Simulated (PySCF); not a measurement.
An unknown is described by computed data only.

Formula: C11H20O.

| Item | Value |
| --- | --- |
| 13C NMR | chemical shifts (computed TMS as zero) by class: 219.2 (1 C), 42.2 (2 C), 26.5 (2 C), 26.3 (2 C), 24.6 (2 C), 23.6 (2 C) ppm [GIAO PBE0/pcSseg-1] |
| UV, strongest line | among the 10 lowest singlet transitions: S6 at 7.88 eV (157 nm, f = 0.021) [TDDFT CAM-B3LYP/def2-SVPD] |
| NMR, other nuclei | isotropic shieldings of nuclei other than C and H, by class: -334 (1 O) ppm [GIAO PBE0/pcSseg-1] |
| Triplet | lowest triplet excitation (Tamm–Dancoff): 3.86 eV [TDA CAM-B3LYP/def2-SVPD] |
| Rotational structure | rotational constants A, B, C: 1.092, 0.876, 0.576 GHz [PBE0-D3(BJ)/def2-SVP] |
| Polarisability | 127.1 au [CAM-B3LYP/def2-SVPD] |

The electronic properties come from PySCF, for the isolated species, density fitting. Levels stand in brackets. Geometry: PBE0-D3(BJ)/def2-SVP, one conformer, isolated molecule. Each NMR value is the plain mean over a class of atoms that symmetry, rotation or inversion makes alike.

Question: Propose a structure and show how it fits.

Answer: Numbering: `[O:1]=[C:2]1[CH2:3][CH2:4][CH2:5][CH2:6][CH2:7][CH2:8][CH2:9][CH2:10][CH2:11][CH2:12]1`. Its formula, C11H20O, gives 2 degrees of unsaturation: 1 ring and 1 π bond in the structure found. 11 carbons fall into 6 classes; from least to most shielded: ketone carbonyl carbon [C2] (219.2 ppm), sp3 carbon next to a carbonyl [C3/C12] (42.2 ppm, 2 C), ring CH2 carbon [C5/C10] (26.5 ppm, 2 C, up to 8.9 ppm apart in this geometry), ring CH2 carbon [C7/C8] (26.3 ppm, 2 C, up to 6.2 ppm apart in this geometry), ring CH2 carbon [C4/C11] (24.6 ppm, 2 C, up to 2.6 ppm apart in this geometry), ring CH2 carbon [C6/C9] (23.6 ppm, 2 C, up to 5.0 ppm apart in this geometry). The other shieldings belong to: -334 ppm, ketone oxygen [O1]. The optimised geometry has point group C1 and is an asymmetric top. Structure: cycloundecanone, `O=C1CCCCCCCCCC1`. The assignments are read from this structure; whether some other isomer fits the data as well wasn't checked.

Wall time of the runs with 32 atoms in the input: PBE0/pcSseg-1 NMR shielding, 3 min; TDDFT CAM-B3LYP/def2-SVPD, 6.8 min; PBE0-D3(BJ)/def2-SVP geometry optimisation, 7.2 min. They ran on one thread of Intel Xeon Platinum 8488C. This isn't a like-for-like benchmark. The hosts were shared with other jobs.
